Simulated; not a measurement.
[FeCp(CO)2(N2)]+ (C₇H₅FeN₂O₂⁺) was relaxed with PBE-D4 (def2-SVP) in these states: charge +1 singlet, charge +1 triplet, charge +2 doublet. The geometries follow in no particular order.

A:

| atom | x (Å) | y (Å) | z (Å) |
| --- | --- | --- | --- |
| Fe1 | 0.303 | 0.508 | 0.006 |
| C2 | -1.344 | -0.675 | -0.776 |
| C3 | -1.497 | -0.528 | 0.630 |
| C4 | -0.331 | -1.105 | 1.242 |
| C5 | 0.471 | -1.735 | 0.206 |
| C6 | -0.138 | -1.454 | -1.029 |
| H7 | -2.042 | -0.322 | -1.547 |
| H8 | -2.327 | -0.032 | 1.150 |
| H9 | -0.130 | -1.161 | 2.321 |
| H10 | 1.407 | -2.285 | 0.364 |
| H11 | 0.230 | -1.751 | -2.020 |
| C12 | 1.070 | 1.159 | -1.552 |
| O13 | 1.587 | 1.521 | -2.510 |
| C14 | 1.878 | 0.856 | 0.884 |
| O15 | 2.877 | 1.049 | 1.417 |
| N16 | -0.762 | 2.494 | 0.480 |
| N17 | -1.252 | 3.460 | 0.735 |

B:

```
atom    x (Å)    y (Å)    z (Å)
 Fe1  -0.3529  -0.0696  -0.4421
  C2   0.6391  -1.0668   1.1413
  C3  -0.2089  -0.0451   1.6868
  C4   0.1871   1.2187   1.1560
  C5   1.3046   0.9870   0.2697
  C6   1.5860  -0.4179   0.2739
  H7   0.5898  -2.1405   1.3630
  H8  -1.0544  -0.2132   2.3681
  H9  -0.2684   2.1903   1.3871
 H10   1.8585   1.7515  -0.2911
 H11   2.3894  -0.9106  -0.2904
 C12   0.0379  -1.1769  -1.7976
 O13   0.3221  -1.8834  -2.6585
 C14  -0.7737   1.2933  -1.5331
 O15  -1.0108   2.1822  -2.2220
 N16  -2.0968  -0.6680  -0.2719
 N17  -3.1486  -1.0307  -0.1394
```

C:

```xyz
17

Fe    0.508    0.080    0.253
C    -1.459    0.995    0.104
C    -1.586   -0.297    0.716
C    -1.076   -1.277   -0.199
C    -0.623   -0.588   -1.386
C    -0.870    0.822   -1.194
H    -1.746    1.958    0.558
H    -1.988   -0.501    1.722
H    -1.058   -2.367   -0.035
H    -0.202   -1.058   -2.290
H    -0.667    1.621   -1.924
C     1.858    0.916   -0.739
O     2.681    1.434   -1.328
C     1.621   -1.423    0.338
O     2.305   -2.329    0.407
N     1.009    0.799    2.001
N     1.292    1.214    2.998
```

Judge from the bond lengths which geometry belongs to which state (an estimate).

A is the charge +1 triplet (Fe1–N16 2.303 Å, Fe1–C5 2.258 Å, Fe1–C6 2.262 Å); B is the charge +1 singlet (Fe1–N16 1.852 Å, Fe1–C5 2.091 Å, Fe1–C6 2.096 Å); C is the charge +2 doublet (Fe1–N16 1.956 Å, Fe1–C5 2.100 Å, Fe1–C6 2.131 Å).

Timing: 3 timed runs behind this (PBE-D4/def2-SVP relaxation; inputs of 17 atoms) took 16 to 36 s of wall time each, on one NVIDIA H100 GPU, with 2 threads of AMD EPYC 7R13. Launch command: `dft run in.yaml --threads 2 --pin off --events-out ev --progress --plain --max-ram 22528MiB --backend cuda --devices 0, --max-vram 18GiB`. The hosts and some GPUs were shared with other jobs. The program was a development build.
